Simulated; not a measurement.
Geometry (Å), basis def2-TZVPD:
```xyz
10

C      1.60391     0.16073     0.18610
C      0.41228    -0.75593    -0.11930
C     -0.88188    -0.28174     0.50119
F     -1.31339     0.85857    -0.39199
H      1.40618     1.16159    -0.20643
H      1.73055     0.25306     1.26918
H      2.54164    -0.20225    -0.25993
H      0.36728    -0.87763    -1.22897
H      0.61503    -1.75524     0.29544
H     -1.64604    -1.04512     0.25071
```

Output of a run of the program:

```
Functional definition: wB97X-V
integrals: 0.13 GiB planned
1025 factors; their error is unknown
integrals: 0.16 GiB planned
409 factors; integrals over basis functions are off by at most 1.3e-5 eV
mean field: 1.35 GiB planned
mean field evaluation 1: about -5923.0653 eV, gradient 2.6e1 eV
mean field evaluation 2: about -5923.9150 eV, gradient 2.1e1 eV
mean field evaluation 4: about -5924.7240 eV, gradient 1.6e0 eV
mean field evaluation 8: about -5924.7427 eV, gradient 7.1e-2 eV
mean field evaluation 16: about -5924.7151 eV, gradient 2.9e-4 eV
mean field -5924.71507253 eV, -217.7292629993 hartree, gradient 3.1e-5 eV, S^2 0.000000; 0 other end points of the search recorded, 0 dependent functions left out
the calculation of the forces begins
reference -5924.71506993 eV, -217.7292629037 hartree; 17, 17 occupied and 188, 188 virtual orbitals, 1025 factors
Total energy: -5924.71506993 eV, -217.7292629037 hartree
Atom 0 at     1.603911     0.160733     0.186101 Å, force    -0.050062    -0.056453    -0.011001 eV/Å
Atom 1 at     0.412280    -0.755928    -0.119304 Å, force     0.184421     0.038952    -0.116142 eV/Å
Atom 2 at    -0.881883    -0.281737     0.501186 Å, force    -0.144576     0.127204    -0.043678 eV/Å
Atom 3 at    -1.313386     0.858574    -0.391989 Å, force     0.055300    -0.141783     0.086004 eV/Å
Atom 4 at     1.406176     1.161594    -0.206431 Å, force    -0.023738     0.074225    -0.026548 eV/Å
Atom 5 at     1.730551     0.253065     1.269180 Å, force     0.015973    -0.002643     0.052381 eV/Å
Atom 6 at     2.541640    -0.202251    -0.259933 Å, force     0.036456    -0.023102    -0.010286 eV/Å
Atom 7 at     0.367275    -0.877628    -1.228974 Å, force    -0.067985     0.010369     0.060129 eV/Å
Atom 8 at     0.615025    -1.755241     0.295445 Å, force    -0.005197    -0.048316     0.034438 eV/Å
Atom 9 at    -1.646043    -1.045118     0.250715 Å, force    -0.000592     0.021546    -0.025298 eV/Å
Dipole moment:     0.687784    -0.202951    -0.450594 e Å
```

Write an input that produces this run.

One answer among several that fit: 
Input:
```yaml
crystal:
  periodic: [false, false, false]
  atoms:
    - {symbol: C, position_ang: [1.60391120, 0.16073343, 0.18610066]}
    - {symbol: C, position_ang: [0.41228043, -0.75592777, -0.11930399]}
    - {symbol: C, position_ang: [-0.88188314, -0.28173727, 0.50118615]}
    - {symbol: F, position_ang: [-1.31338605, 0.85857434, -0.39198877]}
    - {symbol: H, position_ang: [1.40617566, 1.16159398, -0.20643080]}
    - {symbol: H, position_ang: [1.73055133, 0.25306476, 1.26917995]}
    - {symbol: H, position_ang: [2.54163953, -0.20225055, -0.25993284]}
    - {symbol: H, position_ang: [0.36727516, -0.87762778, -1.22897383]}
    - {symbol: H, position_ang: [0.61502520, -1.75524129, 0.29544465]}
    - {symbol: H, position_ang: [-1.64604341, -1.04511844, 0.25071497]}
basis:
  gaussian:
    orbitals: def2-TZVPD
hamiltonian:
  xc: {name: wB97X-V}
total_charge: -1
output: {forces: true}
```
